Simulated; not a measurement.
Program: an electronic-structure code. Geometries: PBE0-D4/def2-TZVP. ΔE: electronic, gas phase. CCSD(T)/CBS adds triple-zeta CCSD(T) − MP2 to the extrapolated MP2 energy (def2 sets, frozen cores). This one scheme is used for every species. Functionals use def2-TZVPP. B3LYP here is the variant with VWN-RPA as its local correlation; programs differ in this. Each species was taken in one conformer, which may not be the lowest.

Consider the substitution at a C–C bond: `CC(=O)CC(=O)CC(C)C` + H–F → `CC(C)CF` + `CC(=O)CC=O`.

(1) Is it downhill or uphill in electronic energy at CCSD(T)/CBS, and by how much? (An estimate is asked.)

(2) What do these levels give: r2SCAN-D4, revPBE, BLYP, PBE0, B3LYP, MP2/def2-SVP? (Estimate.)

Largest T1 diagnostic among the species: 0.015.

Results:

(1) The program gave: Uphill: ΔE = +78.5 kJ/mol.

(2) The calculation gave: r2SCAN-D4 66.1, revPBE 47.5, BLYP 38.0, PBE0 60.2, B3LYP 44.6, MP2/def2-SVP 73.6 kJ/mol.

From r2SCAN to r2SCAN0 (25 % exact exchange), in def2-TZVPP and without D4, ΔE moves by +3.0 kJ/mol. The D4 term adds +18.2 kJ/mol with B3LYP and +11.1 kJ/mol with PBE0; it sums over pairs of atoms, weighted by their polarisabilities, and B3LYP, whose exchange is more repulsive, gets the larger term. At CCSD(T), def2-SVP lies −16.7 kJ/mol from the extrapolated value and def2-TZVPP −4.3 kJ/mol.

Wall times of runs on species here: PBE0-D4/def2-TZVP vibrational analysis (3 runs), 1.2 s to 3.3 min each. They ran on 2 to 4 threads of Arm Neoverse V1 or Intel Xeon 6975P-C (where recorded). Some shared hosts; development build.
